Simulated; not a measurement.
Reactions of CH$_{6}$FNO$_{2}$Zr (`C[O][Zr]([NH2])([OH])[F]`).

Gas-phase electronic energies from the program, PBE0-D4/def2-TZVP geometries. CCSD(T)/CBS adds triple-zeta CCSD(T) − MP2 to the extrapolated MP2 energy (def2 sets, frozen cores). This one scheme is used for every species. Functionals use def2-TZVPP. def2 core potentials past Kr. For I, Se, Zr outer-core shells are correlated without core-valence functions, which leaves a few kJ/mol of doubt a bond. Scalar relativity is left out up to krypton. Each species was taken in one conformer, which may not be the lowest.

```csv
reaction,PBE-D4 (kJ/mol),B2PLYP (kJ/mol),CCSD(T)/CBS(def2) (kJ/mol)
`C[O][Zr]([NH2])([OH])[F]` + `CCNC` → `CC[N](C)[Zr]([OH])([F])[O]C` + NH₃,-11,-2,-12
`C[O][Zr]([NH2])([OH])[F]` + H–F → `[NH2][Zr]([OH])([F])[F]` + CH₃OH,-46,-43,-36
`C[O][Zr]([NH2])([OH])[F]` + `C#C` → `C#[C][Zr]([OH])([F])[O]C` + NH₃,21,21,22
`C[O][Zr]([NH2])([OH])[F]` + CH₄ → `[CH3][Zr]([NH2])([OH])[F]` + CH₃OH,182,193,185
`C[O][Zr]([NH2])([OH])[F]` + HI → `C[O][Zr]([NH2])([F])[I]` + H₂O,-39,-37,-44
`C[O][Zr]([NH2])([OH])[F]` + CH₄ → `C[O][Zr]([CH3])([NH2])[OH]` + H–F,228,238,221
`C[O][Zr]([NH2])([OH])[F]` + `C[SeH]` → `C[O][Zr]([OH])([F])[Se]C` + NH₃,-44,-39,-45
```

Largest T1 diagnostic: 0.017, for `C#[C][Zr]([OH])([F])[O]C`.

Wall times of runs on species here: PBE0-D4/def2-TZVP vibrational analysis (15 runs), 0.8 s to 4.1 min each. They ran on 2 to 4 threads of AMD EPYC 7R13 or Arm Neoverse V2 (where recorded), plus one NVIDIA H100 GPU for 4 of the runs. Some shared hosts and GPUs; development build.
